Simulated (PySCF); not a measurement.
Computed with PBE0/pcSseg-1 in PySCF (dipole) on a GFN2-xTB geometry, gas phase. One conformer each; commonest isotopes, rigid rotors.

Species:
1. p-chlorotoluene, `Cc1ccc(Cl)cc1`
2. `N#C[C@@H]1C=Cc2ccccc21`
3. `[CH3:1][O:2][Si@@H:3]([C@@H:4]([CH3:5])[SiH3:6])[C:7]([F:8])([F:9])[F:10]` with C1–O2–Si3–C4 -166°, O2–Si3–C4–C5 -79°

Rotational constants (MHz) and dipole components (D):

```tsv
set	A	B	C	μa	μb	μc
P	2134	1005	744.1	2.69	2.10	2.01
Q	5586	979.1	837.4	2.27	0.00	0.06
R	1165	695.5	600.1	1.31	1.79	0.87
```

Task: Match each set to its species.

Result: P = 2, Q = 1, R = 3.

- 1 (set Q): mass 126.0 u, 8 heavy atoms, longest extent 6.5 Å, Cs, near-prolate asymmetric top, Ia, Ib, Ic = 90.5, 516.2, 603.5 u·Å².
- 2 (set P): mass 141.1 u, 11 heavy atoms, longest extent 6.8 Å, C1, asymmetric top, Ia, Ib, Ic = 236.8, 502.7, 679.2 u·Å².
- 3 (set R): mass 188.0 u, 10 heavy atoms, longest extent 6.8 Å, C1, asymmetric top, Ia, Ib, Ic = 433.7, 726.7, 842.1 u·Å².

Point groups hold within 0.08 Å; constants that symmetry makes equal can differ a little in the computed geometry, and forbidden dipole components can keep a residue. No structure here is proved a minimum.

Time and hardware: 3 timed runs behind this (PBE0/pcSseg-1 NMR shielding; inputs of 15 to 21 atoms) took 24 s to 2.5 min of wall time each, on one thread of AMD EPYC 7571 (where recorded). Some hosts were shared with other jobs, which can slow a run.
